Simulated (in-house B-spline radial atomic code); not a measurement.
Whole-atom quantities along the 48-electron series, configuration 1s2 2s2 2p6 3s2 3p6 3d10 4s2 4p6 4d10 4f5/2(2). Breit and QED terms are first order and not part of the total energy; the density at the nucleus is averaged over the nuclear charge. Computed with a radial B-spline atomic code at the basis-set limit: Dirac-Hartree-Fock, jj configuration that fills j = l - 1/2 first, finite nuclei.

For ions that NIST doesn't list, the configuration is carried over from the isoelectronic series.

```csv
ion,Z,E/Z² (Eh),Σ<r²> (bohr²),n(0)/Z³ (bohr⁻³),Lamb diamagnetic shielding (ppm),repulsion over attraction,Breit energy (eV),vacuum polarisation (eV)
No54+,102,-3.3329,2.0306,11.64,15207.8,0.078393,1427.45,-409.61
Lr55+,103,-3.3499,1.9736,12.24,15490.1,0.077322,1480.19,-436.53
Rf56+,104,-3.3671,1.9188,12.944,15780.3,0.076254,1534.68,-465.61
Db57+,105,-3.3847,1.8661,13.698,16078,0.075191,1590.94,-496.77
Sg58+,106,-3.4024,1.8153,14.506,16383.7,0.074134,1649.04,-530.16
Bh59+,107,?,?,?,?,?,?,?
Hs60+,108,-3.4388,1.7192,16.332,17021.2,0.072032,1771.09,-604.56
Mt61+,109,-3.4573,1.6738,17.217,17351.9,0.070994,1835.04,-645.17
Ds62+,110,-3.4762,1.63,18.212,17693.1,0.069958,1901.21,-689.02
Rg63+,111,-3.4955,1.5877,19.369,18046.2,0.06892,1969.74,-736.66
Cn64+,112,?,?,?,?,?,?,?
Fl66+,114,-3.5555,1.4693,23.216,19173,0.065828,2189.82,-901.29
Mc67+,115,-3.5764,1.4324,24.763,19575.6,0.064797,2268.56,-965.26
Lv68+,116,-3.5976,1.3968,26.349,19991.2,0.063771,2350.08,-1033.67
Ts69+,117,?,?,?,?,?,?,?
Og70+,118,-3.6418,1.3289,30.025,20871.4,0.061714,2522.54,-1188.05
```

Q: Fill in the row of Bh59+.

A: E/Z² (Eh): -3.4205; Σ<r²> (bohr²): 1.7664; n(0)/Z³ (bohr⁻³): 15.372; Lamb diamagnetic shielding (ppm): 16697.7; repulsion over attraction: 0.073081; Breit energy (eV): 1709.05; vacuum polarisation (eV): -565.97.

Q: Fill in the row of Cn64+.

A: E/Z² (Eh): -3.5151; Σ<r²> (bohr²): 1.5468; n(0)/Z³ (bohr⁻³): 20.554; Lamb diamagnetic shielding (ppm): 18409.6; repulsion over attraction: 0.067887; Breit energy (eV): 2040.57; vacuum polarisation (eV): -787.53.

Q: Fill in the row of Ts69+.

A: E/Z² (Eh): -3.6194; Σ<r²> (bohr²): 1.3623; n(0)/Z³ (bohr⁻³): 28.116; Lamb diamagnetic shielding (ppm): 20423.1; repulsion over attraction: 0.062742; Breit energy (eV): 2434.71; vacuum polarisation (eV): -1107.89.

Q: With what power of Z does the column «vacuum polarisation (eV)» change over this range?

A: A fit of the logarithm of its size against log Z from Z = 102 to 118 has slope 7.31.

Run times: 16 timed runs behind this took 0.42 to 0.69 s of wall time each (median 0.63 s), on one thread (processor not recorded).
